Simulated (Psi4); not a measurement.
C5H9O3, charge -1, singlet, geometry from GFN2-xTB (a state made from the parent by changing its charge) (a gas-phase anion, which may not be bound at this level); R2SCAN/STO-3G (Psi4).

Psi4 was given this input:
```
memory 2 GB

molecule mol {
-1 1
C     2.764282    0.020323    0.869529
C     1.619350   -0.124161   -0.126955
O     1.748406   -0.691079   -1.195296
O     0.530820    0.450269    0.339631
C    -0.731410    0.252344   -0.307731
C    -1.465986    1.576034   -0.392467
C    -1.622892   -0.781228    0.527063
O    -2.826376   -0.900203    0.059588
H     3.714230   -0.000733    0.342117
H     2.655626    0.945103    1.428873
H     2.727360   -0.816349    1.565093
H    -0.565336   -0.167197   -1.304476
H    -1.413897    2.083348    0.569289
H    -1.062896    2.228003   -1.168422
H    -2.503716    1.325242   -0.606459
H    -0.998476   -1.734388    0.526760
H    -1.555754   -0.394796    1.599214
}

set {
  basis sto-3g
  reference rks
}

energy('r2scan')
print_variables()
```

Output, abridged:

```
   => Loading Basis Set <=

    Name: STO-3G
    Role: ORBITAL
    Keyword: BASIS

         ---------------------------------------------------------
                                   SCF
               by Justin Turney, Rob Parrish, Andy Simmonett
                          and Daniel G. A. Smith
                              RKS Reference
         ---------------------------------------------------------

  ==> Geometry <==

    Molecular point group: c1
    Full point group: C1

    Geometry (in Angstrom), charge = -1, multiplicity = 1:

       Center              X                  Y                   Z               Mass
    ------------   -----------------  -----------------  -----------------  -----------------
         C            2.772710041929     0.049670610232     0.894515741361    12.000000000000
         C            1.627778041929    -0.094813389768    -0.101968258639    12.000000000000
         O            1.756834041929    -0.661731389768    -1.170309258639    15.994914619570
         O            0.539248041929     0.479616610232     0.364617741361    15.994914619570
         C           -0.722981958071     0.281691610232    -0.282744258639    12.000000000000
         C           -1.457557958071     1.605381610232    -0.367480258639    12.000000000000
         C           -1.614463958071    -0.751880389768     0.552049741361    12.000000000000
         O           -2.817947958071    -0.870855389768     0.084574741361    15.994914619570
         H            3.722658041929     0.028614610232     0.367103741361     1.007825032230
         H            2.664054041929     0.974450610232     1.453859741361     1.007825032230
         H            2.735788041929    -0.787001389768     1.590079741361     1.007825032230
         H           -0.556907958071    -0.137849389768    -1.279489258639     1.007825032230
         H           -1.405468958071     2.112695610232     0.594275741361     1.007825032230
         H           -1.054467958071     2.257350610232    -1.143435258639     1.007825032230
         H           -2.495287958071     1.354589610232    -0.581472258639     1.007825032230
         H           -0.990047958071    -1.705040389768     0.551746741361     1.007825032230
         H           -1.547325958071    -0.365448389768     1.624200741361     1.007825032230

  Running in c1 symmetry.

  Rotational constants: A =      0.13039  B =      0.03654  C =      0.03456 [cm^-1]
  Rotational constants: A =   3908.89551  B =   1095.41575  C =   1036.10509 [MHz]
  Nuclear repulsion =  384.934471973595521

  Charge       = -1
  Multiplicity = 1
  Electrons    = 64
  Nalpha       = 32
  Nbeta        = 32

  ==> Algorithm <==

  SCF Algorithm Type is DF.
  DIIS enabled.
  MOM disabled.
  Fractional occupation disabled.
  Guess Type is SAD.
  Energy threshold   = 1.00e-06
  Density threshold  = 1.00e-06
  Integral threshold = 1.00e-12

  ==> Primary Basis <==

  Basis Set: STO-3G
    Blend: STO-3G
    Number of shells: 33
    Number of basis functions: 49
    Number of Cartesian functions: 49
    Spherical Harmonics?: true
    Max angular momentum: 1

  ==> DFT Potential <==

   => LibXC <=

    Version 7.1.2
    S. Lehtola, C. Steigemann, M. J. T. Oliveira, and M. A. L. Marques,  SoftwareX 7, 1–5 (2018) (10.1016/j.softx.2017.11.002)

   => Composite Functional: R2SCAN <=

    r2SCAN Meta-GGA XC Functional  (0.1021/acs.jpclett.0c02405)
    J. W. Furness, A. D. Kaplan, J. Ning, J. P. Perdew, J. Sun  J. Phys. Chem. Lett.  11, 8208–8215, 2020

    Deriv               =              1
    GGA                 =           TRUE
    Meta                =           TRUE

    Exchange Hybrid     =          FALSE
    MP2 Hybrid          =          FALSE

   => Exchange Functionals <=

    1.0000   XC_MGGA_X_R2SCAN

   => Correlation Functionals <=

    1.0000   XC_MGGA_C_R2SCAN

   => LibXC Density Thresholds  <==

    XC_MGGA_C_R2SCAN:  1.00E-15
    XC_MGGA_X_R2SCAN:  1.00E-11

   => Molecular Quadrature <=

    Radial Scheme          =       TREUTLER
    Pruning Scheme         =           NONE
    Nuclear Scheme         =       TREUTLER

    Blocking Scheme        =         OCTREE
    BS radius alpha        =              1
    Pruning alpha          =              1
    Radial Points          =             75
    Spherical Points       =            302
    Total Points           =         356964
    Total Blocks           =           2682
    Max Points             =            256
    Max Functions          =             45
    Weights Tolerance      =       1.00E-15

   => Loading Basis Set <=

    Name: (STO-3G AUX)
    Role: JKFIT
    Keyword: DF_BASIS_SCF

  ==> Integral Setup <==

  SCF_SUBTYPE=INCORE selected. In-core MEM_DF algorithm will be used.
  Using in-core AOs.

  ==> MemDFJK: Density-Fitted J/K Matrices <==

    J tasked:                   Yes
    K tasked:                    No
    wK tasked:                   No
    Algorithm:                 Core
    Schwarz Cutoff:           1E-12
    Mask sparsity (%):       2.7489
    Fitting Condition:        1E-10

   => Auxiliary Basis Set <=

  Basis Set: (STO-3G AUX)
    Blend: DEF2-UNIVERSAL-JKFIT
    Number of shells: 254
    Number of basis functions: 768
    Number of Cartesian functions: 904
    Spherical Harmonics?: true
    Max angular momentum: 4

  Minimum eigenvalue in the overlap matrix is 2.0931930600E-01.
  Reciprocal condition number of the overlap matrix is 8.5063244342E-02.
    Using symmetric orthogonalization.

  ==> Pre-Iterations <==

  SCF Guess: Superposition of Atomic Densities via on-the-fly atomic UHF (no occupation information).

   -------------------------
    Irrep   Nso     Nmo
   -------------------------
     A         49      49
   -------------------------
    Total      49      49
   -------------------------

  ==> Iterations <==

                           Total Energy        Delta E     RMS |[F,P]|

   @DF-RKS iter SAD:  -412.53310453912400   -4.12533e+02   0.00000e+00
   @DF-RKS iter   1:  -415.54069682348444   -3.00759e+00   1.11398e-02 ADIIS/DIIS
   @DF-RKS iter   2:  -409.03767144209417    6.50303e+00   4.02132e-02 ADIIS/DIIS
   @DF-RKS iter   3:  -415.46964564913560   -6.43197e+00   1.43109e-02 ADIIS/DIIS
   @DF-RKS iter   4:  -415.52274759741539   -5.31019e-02   1.16328e-02 ADIIS/DIIS
   @DF-RKS iter   5:  -415.75938176350235   -2.36634e-01   1.74117e-03 ADIIS/DIIS
   @DF-RKS iter   6:  -415.71453077831046    4.48510e-02   4.91528e-03 ADIIS/DIIS
   @DF-RKS iter   7:  -415.76457259841868   -5.00418e-02   1.47226e-03 ADIIS/DIIS
   @DF-RKS iter   8:  -415.76933105504781   -4.75846e-03   1.87809e-04 ADIIS/DIIS
   @DF-RKS iter   9:  -415.76940342329408   -7.23682e-05   6.72821e-05 DIIS
   @DF-RKS iter  10:  -415.76940996598177   -6.54269e-06   1.24646e-05 DIIS
   @DF-RKS iter  11:  -415.76941036849183   -4.02510e-07   2.34992e-06 DIIS
   @DF-RKS iter  12:  -415.76941038062159   -1.21298e-08   5.37750e-07 DIIS
  Energy and wave function converged.

  ==> Post-Iterations <==

   Electrons on quadrature grid:
      Ntotal   =   63.9999644882 ; deviation = -3.551e-05

    Orbital Energies [Eh]
    ---------------------

    Doubly Occupied:

       1A    -18.555070     2A    -18.438052     3A    -18.187018
       4A     -9.751972     5A     -9.715189     6A     -9.688564
       7A     -9.682448     8A     -9.618457     9A     -0.814162
      10A     -0.715597    11A     -0.564693    12A     -0.520629
      13A     -0.491553    14A     -0.385786    15A     -0.288502
      16A     -0.265735    17A     -0.224943    18A     -0.222125
      19A     -0.204185    20A     -0.186417    21A     -0.154351
      22A     -0.138410    23A     -0.110398    24A     -0.100365
      25A     -0.061693    26A     -0.055168    27A     -0.003129
      28A      0.045804    29A      0.076401    30A      0.089226
      31A      0.252909    32A      0.269680

    Virtual:

      33A      0.298031    34A      0.454242    35A      0.545383
      36A      0.554086    37A      0.564086    38A      0.583322
      39A      0.587380    40A      0.596554    41A      0.617904
      42A      0.633844    43A      0.655567    44A      0.665352
      45A      0.672482    46A      0.688654    47A      0.721540
      48A      0.857466    49A      0.904010

    Final Occupation by Irrep:
              A
    DOCC [    32 ]
    NA   [    32 ]
    NB   [    32 ]

  @DF-RKS Final Energy:  -415.76941038062159

   => Energetics <=

    Nuclear Repulsion Energy =            384.9344719735955209
    One-Electron Energy =               -1347.5369351275694498
    Two-Electron Energy =                 603.6620735978165158
    DFT Exchange-Correlation Energy =     -56.8290208244641519
    Empirical Dispersion Energy =           0.0000000000000000
    VV10 Nonlocal Energy =                  0.0000000000000000
    Total Energy =                       -415.7694103806215935

Computation Completed

Properties will be evaluated at   0.000000,   0.000000,   0.000000 [a0]

Properties computed using the SCF density matrix

 Multipole Moments:

 ------------------------------------------------------------------------------------
     Multipole            Electronic (a.u.)      Nuclear  (a.u.)        Total (a.u.)
 ------------------------------------------------------------------------------------

 L = 1.  Multiply by 2.5417464519 to convert [e a0] to [Debye]
 Dipole X            :          1.1341474            1.0033910            2.1375383
 Dipole Y            :         -2.2440811            3.4939155            1.2498344
 Dipole Z            :         -2.8740592            2.9747534            0.1006942
 Magnitude           :                                                    2.4781637

 ------------------------------------------------------------------------------------

  Variable Map:
  ----------------------------------------------------------------------------
  "CURRENT ENERGY"              =>    -415.769410380622
  "CURRENT REFERENCE ENERGY"    =>    -415.769410380622
  "DD SOLVATION ENERGY"         =>       0.000000000000
  "DFT FUNCTIONAL TOTAL ENERGY" =>    -415.769410380622
  "DFT TOTAL ENERGY"            =>    -415.769410380622
  "DFT VV10 ENERGY"             =>       0.000000000000
  "DFT XC ENERGY"               =>     -56.829020824464
  "GRID ELECTRONS ALPHA"        =>      31.999982244121
  "GRID ELECTRONS BETA"         =>      31.999982244121
  "GRID ELECTRONS TOTAL"        =>      63.999964488243
  "NUCLEAR REPULSION ENERGY"    =>     384.934471973596
  "ONE-ELECTRON ENERGY"         =>   -1347.536935127569
  "PCM POLARIZATION ENERGY"     =>       0.000000000000
  "PE ENERGY"                   =>       0.000000000000
  "SCF ITERATION ENERGY"        =>    -415.769410380622
  "SCF ITERATIONS"              =>      12.000000000000
  "SCF TOTAL ENERGY"            =>    -415.769410380622
  "TWO-ELECTRON ENERGY"         =>     603.662073597817
  "XC GRID RADIAL POINTS"       =>      75.000000000000
  "XC GRID SPHERICAL POINTS"    =>     302.000000000000
  "XC GRID TOTAL POINTS"        =>  356964.000000000000

  Array Variable Map:
  ----------------------------------------------------------------------------
  "CURRENT DIPOLE"              =>       2.137538338130 ... 0.100694220708 1 by 3
  "SCF DIPOLE"                  =>       2.137538338130 ... 0.100694220708 1 by 3
  "SCF TOTAL ENERGIES"          =>    -412.533104539124 ... -415.769410380622 1 by 13
```
